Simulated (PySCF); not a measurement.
**Relativistic effects on the NMR shieldings of (Me)2Zr(OSiH2)2O**

Cartesian coordinates in Å; atom numbers follow the order of the lines, from 1:
```xyz
18

Zr   -0.3398    0.6815   -0.0197
C    -0.6623    1.8251   -1.9007
C    -1.1392    1.8461    1.7008
O     1.5353    0.2092    0.2248
Si    2.3350   -1.2526    0.2818
O     1.1998   -2.4580    0.1373
Si   -0.4416   -2.6318   -0.0531
O    -1.1091   -1.1066   -0.1220
H    -1.7356    1.8595   -2.1663
H    -0.3249    2.8715   -1.7723
H    -0.1235    1.4133   -2.7722
H    -0.5545    2.7739    1.8480
H    -1.1298    1.2986    2.6594
H    -2.1854    2.1497    1.5054
H     3.2868   -1.3460   -0.8568
H     3.0290   -1.3959    1.5887
H    -0.9889   -3.3653    1.1188
H    -0.7077   -3.3553   -1.3241
```

[PySCF 2.14.0: GIAO shieldings; PBE0/pcSseg-1 (x2c-TZVPall-2c with s functions decontracted on Zr), gas phase, finite nuclei, structure from PBE0-D3(BJ)/def2-SVP]

Equivalent atoms are averaged.

Isotropic shieldings, scalar-relativistic X2C:
| atoms | σ (ppm) |
| --- | --- |
| Zr1 | 382 |
| O4/O8 | 6.8 |
| O6 | 238.0 |
| C2/C3 | 151.6 |
| H9/H10/H11/H12/H13/H14 | 30.59 |
| H15/H16/H17/H18 | 26.20 |

Q: Give the shieldings of the two-component calculation and the changes.

A: 
```
                 atoms  place against the nearest atom past Zn  spin change  σ, full (ppm)
                   Zr1                                  itself         +371            753
                 O4/O8                                  bonded         -5.1            1.7
                    O6                            3 bonds away         +1.2          239.2
                 C2/C3                                  bonded         -8.8          142.8
H9/H10/H11/H12/H13/H14                            2 bonds away        +0.04          30.63
       H15/H16/H17/H18                            3 bonds away        -0.17          26.03
```

Spin change: spin–orbit X2C less spin-free X2C; at a heavy nucleus it also holds the spin-dependent field terms, which shield all compounds of the element alike (a few ppm at F already). Among H and C the largest spin change is at C2/C3 (bonded): deshielded by 8.8 ppm, so its chemical shift rises against a spin-free estimate.

Q: How much does spin–orbit coupling lower the total energy, and what happens to the HOMO–LUMO gap?

A: With screened-nuclear spin–orbit coupling the energy falls by 5.2 eV, nearly all of it in the cores of the heavy atoms; the gap stays at 6.55 eV.

Timing: of two timed runs behind this (inputs of 18 atoms), the shorter took 4.1 min of wall time and the longer 14 min, on one thread of AMD EPYC 7571. The hosts were shared with other jobs, which can slow a run.
